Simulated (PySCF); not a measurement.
Constitutional isomers with formula CH5BSi. All species are isolated molecules in the gas phase. One relaxed conformer stands for each flexible species; it need not be the lowest. Strings in code marks are SMILES.

The HOMO from two functionals at the same geometries (r2SCAN-D4/def2-TZVP), both in PySCF: PBE-D3(BJ)/def2-TZVP and r2SCAN-D4/def2-TZVP. 

```csv
species,PBE-D3(BJ)/def2-TZVP (eV),r2SCAN-D4/def2-TZVP (eV)
`B1C[SiH2]1`,-5.94,-6.11
`B=[SiH]C`,-4.60,-4.74
`C=B[SiH3]`,-5.69,-5.88
`CB=[SiH2]`,-4.80,-4.95
```

Over these rows, drawn at random from the members with no instability flagged (it was tested for open shells, ions and some series alone), PBE minus r2SCAN-D4: mean +0.16 eV, from +0.15 eV to +0.19 eV.
